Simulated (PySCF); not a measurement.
Geometry (Å), X unknown:
```json
{"atom": "X1", "x": "0.77", "y": "0.14", "z": "0.53"}
{"atom": "H2", "x": "0.79", "y": "0.15", "z": "2.25"}
{"atom": "H3", "x": "2.40", "y": "0.14", "z": "-0.02"}
{"atom": "C4", "x": "-0.21", "y": "1.93", "z": "-0.16"}
{"atom": "H5", "x": "0.30", "y": "2.82", "z": "0.23"}
{"atom": "H6", "x": "-1.26", "y": "1.95", "z": "0.18"}
{"atom": "H7", "x": "-0.20", "y": "1.96", "z": "-1.26"}
{"atom": "Si8", "x": "-0.44", "y": "-1.97", "z": "-0.30"}
{"atom": "H9", "x": "-1.82", "y": "-2.03", "z": "0.26"}
{"atom": "H10", "x": "0.30", "y": "-3.20", "z": "0.12"}
{"atom": "H11", "x": "-0.53", "y": "-1.96", "z": "-1.79"}
```

Total charge 0, multiplicity 1, PBE0-D3(BJ)/def2-SVP geometry.

GIAO shieldings of the other atoms, PBE0, x2c-TZVPall-2c with free s on X and pcSseg-1 elsewhere, two-component X2C with screened spin–orbit coupling, gas phase (PySCF).

```json
{"atoms": "Si8", "spin-free (ppm)": "463.0", "with spin–orbit (ppm)": "482.3"}
{"atoms": "C4", "spin-free (ppm)": "195.8", "with spin–orbit (ppm)": "199.5"}
{"atoms": "H2/H3", "spin-free (ppm)": "26.86", "with spin–orbit (ppm)": "27.16"}
{"atoms": "H5/H6/H7", "spin-free (ppm)": "31.00", "with spin–orbit (ppm)": "30.81"}
{"atoms": "H9/H10/H11", "spin-free (ppm)": "27.66", "with spin–orbit (ppm)": "27.53"}
```

The difference holds spin–orbit coupling and the nuclei's own spin-dependent field terms, which count from fluorine on.

Problem. What is X, and roughly what is its own shielding with spin–orbit coupling?

Solution. X is tin (Sn); σ = 3750 ppm at X1. The compound is SMILES [H][Sn]([H])([CH3])[SiH3], CH8SiSn.

Of two timed runs behind this (inputs of 11 atoms), the shorter took 29 s of wall time and the longer 84 s, on one thread of Intel Xeon Platinum 8488C. The hosts were shared with other jobs, which can slow a run.
